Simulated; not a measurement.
# Worked example: C3H7ClMg + C4H11N → C3H9MgN + C4H9Cl

Species: C3H7ClMg `C[CH](C)[Mg][Cl]`, singlet; C4H11N `CC(C)(C)N`, singlet; C3H9MgN `C[CH](C)[Mg][NH2]`, singlet; C4H9Cl (2-chloro-2-methylpropane) `CC(C)(C)Cl`, singlet. The partners trade Cl for NH2: Mg–Cl and C–NH2 bonds give way to Mg–NH2 and C–Cl.

Shapes, held fixed at every level: PBE0-D4/def2-TZVP. Flexible molecules stand in one conformer, not always the lowest. Programs: an electronic-structure code. Electronic energies: no zero-point or thermal term.

At CCSD(T)/def2-TZVPP; 1 Eh = 2625.50 kJ/mol:

```
 species  energy (Eh)
C3H7ClMg  -777.919571
  C4H11N  -213.432932
 C3H9MgN  -374.007839
  C4H9Cl  -617.294355
```

**Question.** Work out ΔE of the reaction at this level.

**Answer.** 
1. Products less reactants: (-374.007839) + (-617.294355) − [(-777.919571) + (-213.432932)] = 0.050309 Eh = +132.1 kJ/mol.

Other levels give +128.5 (MP2/def2-TZVPP) to +154.4 kJ/mol (HF/def2-TZVPP). No measured value is set beside it here. Outer-core shells of Mg are correlated in most correlated rows, in sets that cover them unevenly. The median of the other levels is +140.6 kJ/mol.

Cost: 19 timed runs behind this (inputs of 12 to 16 atoms) took 1.4 s to 10 min of wall time each (median 8 s), on 4 threads of various AMD EPYC, Arm Neoverse and Intel Xeon processors (where recorded). Some hosts were shared, and the program was a development build.
